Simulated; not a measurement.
The first iterations of a band of ClH + H4Sn (7 atoms, charge 0, multiplicity 1).

Level of theory: RKS PBE-D4/def2-mTZVP.

| Quantity | Value |
| --- | --- |
| movable images | 7 |
| climbing image | yes |
| spring | 5.0 eV/Å² |
| optimiser | quadratic models (default) |
| start path | through a guess of the saddle point |
| force threshold | 0.05 eV/Å |
| iteration limit | 60 |
| end points | relaxed |

First end point:

```xyz
7
Properties=species:S:1:pos:R:3
Sn -0.772 0.836 -0.193
H 0.155 -0.631 -0.147
H -0.778 1.406 -1.815
H -2.367 0.470 0.331
H -0.030 1.977 0.854
H 1.401 -1.629 0.307
Cl 2.391 -2.429 0.663
```

Last end point:

```xyz
7
Properties=species:S:1:pos:R:3
Sn -0.179 1.024 0.310
H -0.237 -2.378 -1.191
H 0.047 1.054 -1.393
H -1.538 0.092 0.793
H -0.159 2.592 1.014
H 0.346 -2.289 -0.726
Cl 1.720 -0.096 1.193
```

| iteration | highest image above the first end (eV) | largest band force component (eV/Å) |
| --- | --- | --- |
| 1 | 1.388 | 2.275 |
| 2 | 1.010 | 1.542 |
| 3 | 1.153 | 0.863 |

**Question.** Does the band converge within its limit, and where does its top end?

**Answer.** The forces met the threshold. It ended after 10 iterations with the highest image 1.099 eV above the first end. A vibrational analysis at the climbing image gives 2 clearly imaginary modes (960i, 130i cm⁻¹): a point of higher order, so a lower path passes nearby. The orbitals stay closed-shell, which can raise the energy where a bond breaks towards radicals; this wasn't checked here.

Run time: 48 s on 2 threads of Intel(R) Xeon(R) Platinum 8488C (Sapphire Rapids), with other jobs on the host, peak memory 0.16 GiB.
